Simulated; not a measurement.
CH₈BNO₂, closed shell: at the start structure of a reaction step.

in.yaml

```yaml
crystal:
  periodic: [false, false, false]
  atoms:
    - {symbol: B, position_ang: [-0.287381, -0.929859, 0.385102]}
    - {symbol: H, position_ang: [-0.319073, -1.536551, -0.680532]}
    - {symbol: O, position_ang: [0.412155, -1.591604, 1.443832]}
    - {symbol: O, position_ang: [-1.528197, -0.330513, 0.789966]}
    - {symbol: H, position_ang: [1.661234, -0.004975, -0.048964]}
    - {symbol: N, position_ang: [0.725186, 0.374657, 0.053393]}
    - {symbol: C, position_ang: [0.337787, 1.183411, -1.102324]}
    - {symbol: H, position_ang: [-0.152554, -1.625420, 2.217536]}
    - {symbol: H, position_ang: [-2.247004, -0.590169, 0.216372]}
    - {symbol: H, position_ang: [0.724416, 0.929669, 0.905515]}
    - {symbol: H, position_ang: [-0.673169, 1.551053, -0.933129]}
    - {symbol: H, position_ang: [1.014474, 2.024607, -1.261072]}
    - {symbol: H, position_ang: [0.332125, 0.545797, -1.985695]}
basis:
  gaussian: {orbitals: def2-SVP}
hamiltonian: {xc: pbe0, dispersion: d4}
```

Launched with

```bash
dft run in.yaml --threads 8 --pin off --events-out ev --progress --plain --max-ram 19148MiB
```

The run's output:

```
Functional definition: PBE0
  name "PBE0"
  cite "Adamo & Barone, J. Chem. Phys. 110, 6158 (1999) doi:10.1063/1.478522"
  cite "Perdew, Burke & Ernzerhof, Phys. Rev. Lett. 77, 3865 (1996) doi:10.1103/PhysRevLett.77.3865"
  parent pbe
  parameter a = 0.25
  parameter kappa = 0.804
  parameter beta = 0.06672455060314922
  exchange = (1 - a)*pbe_x(kappa = kappa, mu = beta*pi^2/3) + a*exact_x
  correlation = pbe_c(beta = beta)
1234 factors; their error is unknown
mean field evaluation 1: about -7407.6655 eV, gradient 6.9e1 eV
mean field evaluation 2: about -7401.9180 eV, gradient 8.9e1 eV
mean field evaluation 4: about -7416.5775 eV, gradient 2.7e0 eV
mean field evaluation 8: about -7416.5943 eV, gradient 2.8e-2 eV
mean field evaluation 16: about -7416.5912 eV, gradient 2.3e-5 eV
mean field -7416.59117551 eV, -272.5546985538 hartree, gradient 2.3e-5 eV, S^2 0.000000; 0 other end points of the search recorded, 0 dependent functions left out
reference -7416.59120233 eV, -272.5546995397 hartree; 21, 21 occupied and 89, 89 virtual orbitals, 1234 factors
Total energy: -7416.76793370 eV, -272.5611942976 hartree
```

Hardware: 8 CPU threads of a Oxide Virtual Turin-like, shared host. Wall time about 1.2 s.
